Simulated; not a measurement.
Reaction (hydrogenolysis of the Si–C bond): `FC[SiH2][SiH2]F` + H₂ → `F[SiH2][SiH3]` + `CF`

Calculated with an electronic-structure code (gas phase, PBE0-D4/def2-TZVP geometries, no zero-point term in ΔE). CCSD(T)/CBS adds triple-zeta CCSD(T) − MP2 to the extrapolated MP2 energy (def2 sets, frozen cores). This one scheme is used for every species. DFT in def2-TZVPP. HSE06 is defined as in plane-wave codes. Each species was taken in one conformer, which may not be the lowest.

Q: Is it downhill or uphill in electronic energy at CCSD(T)/CBS, and by how much? (Estimate.)

A: Computed: Downhill: ΔE = -43.1 kJ/mol.

Q: What do these levels give: HSE06-D4, BLYP, HF/def2-SVP, CCSD/def2-SVP, CCSD(T)/def2-SVP, MP2/def2-QZVPP? (Estimate.)

A: The calculation gave: HSE06-D4 -42.6, BLYP -48.1, HF/def2-SVP -73.6, CCSD/def2-SVP -58.0, CCSD(T)/def2-SVP -54.5, MP2/def2-QZVPP -40.9 kJ/mol.

Largest T1 diagnostic among the species: 0.012.

The D4 term adds +9.2 kJ/mol with B3LYP and +5.2 kJ/mol with PBE0; it sums over pairs of atoms, weighted by their polarisabilities, and B3LYP, whose exchange is more repulsive, gets the larger term. From BLYP to BHLYP (50 % exact exchange), in def2-TZVPP and without D4, ΔE moves by −8.6 kJ/mol.

B3LYP here is the variant with VWN-RPA as its local correlation; programs differ in this.

Wall times of runs on species here (2 to 11 atoms): CCSD(T)/def2-SVP single point (4 runs), 0.1 to 8.5 s each; PBE0-D4/def2-TZVP vibrational analysis (4 runs), 0.15 s to 3.8 min each. They ran on 2 to 4 threads of Arm Neoverse N1 (where recorded). Some hosts were shared, so the times are rough. The program was a development build.
